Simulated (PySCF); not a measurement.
Excitation energy of Rn²⁺ by level of theory

Rn²⁺ [Xe] 4f14 5d10 6s2 6p4 (3P) → Rn²⁺ [Xe] 4f14 5d10 6s2 6p3 6d1 (5D), as a difference of total energies. Computed with PySCF 2.14 in aug-cc-pVTZ-PP with one added diffuse shell each of d, f type with ECP60MDF (6s5p5d3f, 67 functions), with scalar relativity through the core potential. Correlated levels: valence: 5s2 5p6 5d10 frozen. The calculations carry no spin-orbit coupling.

```csv
method,excitation energy (eV)
UHF,12.250
MP2 (valence),12.640
SCS-MP2 (valence),12.793
CCSD (valence),12.706
CCSD(T) (valence),12.718
```

How much does correlation contribute at CCSD(T) (valence)?

12.718 − (12.250) = 0.468 eV, measured against UHF.

Spin-orbit coupling is strong in these open shells (close to jj coupling). The scalar numbers leave it out and a first-order estimate fails, so it can dominate the gap to the real levels.

The promoted electron is Rydberg-like, and one or two diffuse shells describe it only roughly, which tends to raise the upper state.
